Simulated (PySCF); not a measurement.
An unknown gives this computed stick spectrum. Theory: TDDFT CAM-B3LYP/def2-SVPD, vertical, gas phase, core orbitals frozen in the response (PySCF 2.14.0, density-fitted response routines). Geometries: GFN2-xTB, one conformer each.

```tsv
state	E (eV)	f
S1	5.59	0.231
S2	6.08	0.310
S3	6.25	0.012
S4	6.62	0.0004
S5	7.13	0.012
S6	7.18	0.017
S7	7.31	0.066
S8	7.39	0.185
```

Triplets computed (Tamm–Dancoff): 3.23, 4.37, 5.07 eV.

Orbital energies (eV): HOMO-3 -10.75, HOMO-2 -10.53, HOMO-1 -8.79, HOMO -7.92, LUMO 0.25, LUMO+1 1.39, LUMO+2 1.45.

Question: Which candidate is it?
A. `C=CC(=C)C(=C)C`
B. `C1C[C@H]2C[C@@H](C1)C2`
C. `C1C(C)=CC=CC1`
D. `C=CC(C=C)C=C`

Answer: A. Its S1 lies at 5.59 eV; the nearest of the others has S1 at 4.84 eV. S1 is HOMO→LUMO (76%), HOMO-1→LUMO (22%). Löwdin shares by element: HOMO carbon 77% or more (atoms not listed hold the other 23%); LUMO carbon 79% or more (atoms not listed hold the other 21%). At the same level the other candidates give, for their lowest levels:
- `C=CC(C=C)C=C`: 6.83 eV (f 0.114); 6.84 eV (f 0.374); 7.21 eV (f 0.061); 7.35 eV (f 0.059); 7.48 eV (f 0.078); T1 4.40 eV; HOMO -8.76, LUMO 0.81 eV
- `C1C[C@H]2C[C@@H](C1)C2`: 7.78 eV (f 0.000); 8.06 eV (f 0.028); 8.26 eV (f 0.015); 8.39 eV (f 0.009); 8.41 eV (f 0.008); T1 7.61 eV; HOMO -9.23, LUMO 1.37 eV
- `CC1=CC=CCC1`: 4.84 eV (f 0.172); 5.83 eV (f 0.007); 6.52 eV (f 0.004); 6.65 eV (f 0.009); 7.03 eV (f 0.003); T1 2.92 eV; HOMO -7.19, LUMO 0.58 eV

The values belong to the conformer `[CH2:1]=[CH:2][C:3](=[CH2:4])[C:5](=[CH2:6])[CH3:7]`: C1–C2–C3–C4 -179°, C2–C3–C5–C6 81°.

Timing: 4 timed runs behind this (TDDFT CAM-B3LYP/def2-SVPD; inputs of 17 to 19 atoms) took 42 to 70 s of wall time each, on one thread (processor not recorded).
